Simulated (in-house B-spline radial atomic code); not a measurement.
**B97-1 excitations of Rn**

Method: B97-1. Computed with a B-spline radial code for spherical atoms: linear response of the closed shell [Xe] 4f14 5d10 6s2 6p6 with the functional's adiabatic kernel; scalar-relativistic (spin-free one-electron X2C), finite nucleus, no spin-orbit coupling, no double excitations, S, P, D and F terms only; shells from n = 4 respond. Only terms of natural parity with L up to 3 were computed.

Spin-orbit coupling is strong here, so these LS terms don't match observed levels.

Command:
```bash
python run_td.py task.json out
```
Settings (radii: box in bohr, nucleus in fm):
```
Z                        86
electrons                86
configuration            [Xe] 4f14 5d10 6s2 6p6
hamiltonian              x2c
method                   b97_1
box_radius               75
rms_radius               5.6915
intervals                76
```

Run time, properties included: 12 s on 1 thread of Arm Neoverse N1 (shared host).

The lowest states, in the order of their Tamm-Dancoff energies; the method's threshold (minus the highest occupied level) is 8.664 eV. Labels give the largest channel, * marks a mixed state, and oscillator strengths are full-response dipole values. Semilocal kernels can invert the small singlet-triplet splittings of Rydberg terms. Energies in eV:

```json
{"state": "6p → 7s 3P", "full response": "?", "Tamm-Dancoff": "?", "oscillator strength": "-"}
{"state": "6p → 7s 1P", "full response": "7.472", "Tamm-Dancoff": "7.480", "oscillator strength": "0.418"}
{"state": "6p → 7p 3S", "full response": "8.251", "Tamm-Dancoff": "8.261", "oscillator strength": "-"}
{"state": "6p → 7p 3D", "full response": "?", "Tamm-Dancoff": "?", "oscillator strength": "-"}
```

Question: Where does 6p → 7s 3P lie?

Answer: At 7.337 eV in full response, 7.348 eV in Tamm-Dancoff.

Question: Where does 6p → 7p 3D lie?

Answer: At 8.390 eV in full response, 8.393 eV in Tamm-Dancoff.

Question: How large is the singlet-triplet splitting of 6p → 7s (P terms) in Tamm-Dancoff?

Answer: 0.132 eV, from the unrounded values.

Question: What polarisabilities and dispersion coefficient does the method give?

Answer: Dipole 34.69 bohr³, quadrupole 291.4 bohr⁵, C6 427.5 hartree·bohr⁶ for two such species. Recommended dipole value: 35 ± 2 bohr³ (Schwerdtfeger and Nagle, table of static dipole polarizabilities (2023 update)), which includes relativity and correlation.
